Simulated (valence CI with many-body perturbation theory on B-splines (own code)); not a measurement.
# Run record, At⁴⁵⁺

Computed by relativistic CI+MBPT: four valence electrons over a frozen Dirac-Fock core [Kr], a basis of 6 s, 6 p, 5 d, 5 f, 1 g functions for each j, with the one-electron correlation potential Σ1 (screened to all orders), the two-electron term Σ2, the three-electron term Σ3, Breit, model QED; selected single and double excitations, second order for the rest, scaled by the run's own slope (own B-spline code, finite nucleus).

Command, and the settings that its task file holds:

```sh
python run_cv.py task.json out
```

```
atom At  Z=85  mass_number=210  rms_radius_fm=5.5391
core [Kr]
valence 4d4
avg = 1
basis = S
breit = 1
cap = 10000
capref = 1200
cscale = 1
de = 0.0
dress = 0
ecut = 133.39
eps = 2e-08
extrap = 1
h = 0.27
hh = 1
l2 = 3
lcore = 6
maxit = 60
n2 = 5
natural = 1
nlev = 20
nno = [3, 3, 3, 3, 1]
nroot = 26
nsp = [3, 3, 2, 2, 0]
pt2 = 1
qed = 1
rpa = 1
s1 = 1
s2 = 1
s3 = 1
screen = 1
tol = 2e-05
whole = 1
```

It took 21 s on 1 thread of Arm Neoverse V2 (shared host).

Log. The first blocks belong to the next ion, which gives the ionisation energy. Fields: 2J, parity (1 odd), roots, reference size, generating configurations, candidates as configurations/state functions, variational space P, stored matrix elements, Davidson steps; e2 is the range of second-order energies in hartree. The first line gives the box (bohr), its intervals, the orbitals and the steps of their self-consistent field. Window is the range of levels sought, series limit the energy at which the first omitted orbital would enter, core excitation an estimate of the first excitation out of the core, left out the lowest levels not solved, and shifts from estimates the range by which levels moved from their first estimate, all in cm⁻¹.

```
rmax 3.2 intervals 57 orbitals 40 references ['4d4', '4d3 4f', '4d2 4f2', '4d3 5s', '4d 4f3'] scf 4 t 0.7
2J=3 par=0 roots 2 ref 38 generators 4 cand 1144/2800 P 422/999 nnz 0 it 0
2J=3 par=0 roots 2 ref 38 generators 8 cand 1380/3309 P 694/1728 nnz 0 it 5
   second order: generators 10 cand 1426/3347 e2 -0.00000 -0.00000
reference levels 697, estimated 33, window 906220 1/cm; series limit 9579829, core excitation 1615596
2J=0 par=0 roots 4 ref 26 generators 8 cand 2699/6254 P 1107/2116 nnz 0 it 4
2J=0 par=0 roots 4 ref 26 generators 10 cand 2485/5770 P 1380/2914 nnz 1.1e+06 it 4
   second order: generators 14 cand 3356/7718 e2 -0.00001 -0.00000
2J=2 par=0 roots 4 ref 44 generators 7 cand 3177/18955 P 727/3559 nnz 3e+06 it 5
2J=2 par=0 roots 4 ref 44 generators 10 cand 2948/17939 P 1158/5882 nnz 6.2e+06 it 5
   second order: generators 11 cand 3155/19223 e2 -0.00002 -0.00001
2J=8 par=0 roots 6 ref 85 generators 8 cand 3355/32379 P 481/3609 nnz 3.2e+06 it 4
2J=8 par=0 roots 6 ref 85 generators 11 cand 3201/31354 P 1182/8388 nnz 1.3e+07 it 5
   second order: generators 15 cand 3192/35106 e2 -0.00004 -0.00001
2J=4 par=0 roots 6 ref 78 generators 9 cand 3396/29046 P 517/3599 nnz 3e+06 it 5
2J=4 par=0 roots 6 ref 78 generators 11 cand 3216/28022 P 1262/8652 nnz 1.3e+07 it 6
   second order: generators 15 cand 3811/35343 e2 -0.00003 -0.00001
2J=6 par=0 roots 5 ref 77 generators 7 cand 3378/33127 P 443/3598 nnz 3.3e+06 it 4
2J=6 par=0 roots 5 ref 77 generators 10 cand 3234/32101 P 1120/8573 nnz 1.4e+07 it 5
   second order: generators 14 cand 3909/42469 e2 -0.00003 -0.00002
2J=10 par=0 roots 2 ref 63 generators 3 cand 2488/22959 P 528/3562 nnz 3.3e+06 it 4
2J=10 par=0 roots 2 ref 63 generators 7 cand 3029/26144 P 865/5488 nnz 7e+06 it 4
   second order: generators 8 cand 2692/24218 e2 -0.00003 -0.00002
2J=12 par=0 roots 2 ref 54 generators 2 cand 401/1451 P 748/3313 nnz 2.9e+06 it 3
2J=12 par=0 roots 2 ref 54 generators 7 cand 2601/19410 P 891/4132 nnz 3.8e+06 it 5
   second order: generators 9 cand 3150/26205 e2 -0.00002 -0.00002
left out: unestimated 1376330, estimated 1024071, shifts from estimates -58 to 0
operators 2.2
```

The Davidson iterations converged. The settings are bad on purpose, so the numbers may not be properties of the ion.

The last digits are not significant, and no measured levels were compared; by estimate large intervals hold to a few tenths of a per cent, small ones and those within an open d or f shell to about a per cent. Only levels of the ground parity were solved; by the run's estimate the other parity begins above the list, which can be wrong where configurations are misplaced.

| Property | Result |
| --- | --- |
| Valence energy | -363.9236 hartree |
| Ionisation energy | 2374.2 eV (NIST: 2373 ± 4 eV (theoretical)) |
| Reference configurations for the orbitals | 4d4, 4d3 4f, 4d2 4f2, 4d3 5s, 4d 4f3 |
| Radial orbitals | 40 |
| Box radius | 3.246 bohr |
| Largest variational space | 8652 |
| Lowest levels | (4d3/2^4) J=0 0, (4d3/2^3 4d5/2) J=1 272980, (4d3/2^3 4d5/2) J=4 322310, (4d3/2^3 4d5/2) J=2 331640, (4d3/2^3 4d5/2) J=3 343800, (4d3/2^2 4d5/2^2) J=0 [a] 580370, (4d3/2^2 4d5/2^2) J=2 [a] 581130, (4d3/2^2 4d5/2^2) J=4 [a] 594140, (4d3/2^2 4d5/2^2) J=3 [a] 598790, (4d3/2^2 4d5/2^2) J=5 616640, (4d3/2^2 4d5/2^2) J=6 630810, (4d3/2^2 4d5/2^2) J=1 632630, (4d3/2^2 4d5/2^2) J=3 [b] 644940, (4d3/2^2 4d5/2^2) J=4 [b] 649700 cm⁻¹ |

Levels are named by their leading jj configuration (3d3/2^4 stands for four electrons in 3d with j = 3/2), which in mixed levels can hold well under half, so a name can repeat and another be missing. Letters in brackets count levels of one name in rising energy.
